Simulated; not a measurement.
Born–Oppenheimer molecular dynamics of CH9ClFNSi (14 atoms, charge 0, multiplicity 1). It starts from a rough guess of a transition structure, not a stationary point.

Method: UKS PBE0/STO-3G.

```
ensemble                      : NVE (velocity Verlet)
time step                     : 0.5 fs
steps asked                   : 137
starting velocities drawn for : 100 K
seed                          : 588396
```

First frame:

```xyz
14
Properties=species:S:1:pos:R:3
Si -1.064 0.007 -1.145
Cl 0.087 -2.071 -0.407
H -1.168 -0.721 -2.433
H -2.453 0.206 -0.771
C 0.281 1.292 -1.506
H -0.118 0.033 1.596
F -0.888 0.489 0.790
H 0.702 -1.569 1.158
N 0.781 -0.746 2.201
H -0.098 1.994 -2.244
H 0.584 1.861 -0.632
H 1.166 0.825 -1.929
H 0.476 -1.220 3.034
H 1.714 -0.380 2.287
```

Q: How far do the bonds stretch over the last three quarters of this one trajectory? (Pairs bonded in most of those frames.)

A: 
```csv
bond,mean (Å),spread (Å),shortest,longest
Si1–Cl2,2.302,0.046,2.24,2.38
Si1–H3,1.456,0.028,1.41,1.50
Si1–H4,1.458,0.007,1.45,1.48
Si1–C5,1.879,0.005,1.87,1.89
Si1–F7,1.845,0.121,1.70,2.03
C5–H10,1.095,0.011,1.08,1.11
C5–H11,1.094,0.008,1.08,1.11
C5–H12,1.095,0.013,1.08,1.12
H8–N9,1.098,0.092,0.91,1.25
N9–H13,1.047,0.041,0.98,1.11
N9–H14,1.052,0.056,0.96,1.14
```

Mean temperature of the second half: 533 K. The conserved energy stayed within 1.3 meV per atom of its start (net change -0.84 meV per atom), so the integration is sound. The system heated up, since it started high on the potential surface and ran downhill. A run of 0.069 ps of so small a system gives no equilibrium averages. The orbitals stay closed-shell, which can raise the energy where a bond breaks towards radicals; this wasn't checked here. Limits of this set-up: minimal basis.

Run time: 13 min on 1 thread of Intel(R) Xeon(R) Platinum 8259CL CPU @ 2.50GHz (Skylake/Cascade Lake) (shared host), peak memory 0.18 GiB.
